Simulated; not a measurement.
The numbers below are computed, except where a source is named.
Isoelectronic series with 10 electrons, all held in the configuration [Ne], which need not be the ground one along the series. Code: a radial shooting solver on a logarithmic mesh with Libxc functionals. Model: Dirac Kohn-Sham, PBE, spin-unpolarised, spherical densities, finite nucleus; Fermi nuclear charge, rms radius of each element as measured or else 0.836 A^(1/3) + 0.57 fm. Total energies (hartree) and mean radii <r> (bohr) (* marks an orbital that is empty in some or all of the ions):

\begin{tabular}{lrrrrrr}
ion & E (hartree) & 3s1/2* & 2p3/2 & 2p1/2 & 2s1/2 & 1s1/2 \\ \hline
Ge22+ & -1804.09591 & 0.5051 & 0.1806 & 0.1772 & 0.2058 & 0.04697 \\
Zr30+ & -2918.79204 & 0.3837 & 0.1396 & 0.1355 & 0.1590 & 0.03703 \\
Cd38+ & -4319.41778 & 0.3079 & 0.1136 & 0.1087 & 0.1286 & 0.03037 \\
Ba46+ & -6021.7778 & 0.2556 & 0.09562 & 0.08995 & 0.1072 & 0.02556 \\
Gd54+ & -8046.7957 & 0.2172 & 0.08241 & 0.07591 & 0.09108 & 0.02189 \\
Hf62+ & -10422.2686 & 0.1875 & 0.07228 & 0.06491 & 0.07845 & 0.01897 \\
Hg70+ & -13185.3701 & 0.1637 & 0.06424 & 0.05594 & 0.06818 & 0.01658 \\
Ra78+ & -16386.2080 & 0.1440 & 0.05771 & 0.04841 & 0.05958 & 0.01455 \\
Cm86+ & -20095.7429 & 0.1273 & 0.05227 & 0.04189 & 0.05218 & 0.01280 \\
Rf94+ & -24414.5322 & 0.1127 & 0.04768 & 0.03609 & 0.04566 & 0.01123 \\
Cn102+ & -29494.0461 & 0.09977 & 0.04373 & 0.03079 & 0.03980 & 0.009813 \\
\end{tabular}

Run times: 11 timed runs behind this needed 0.05 s of wall time each, on one thread (processor not recorded).
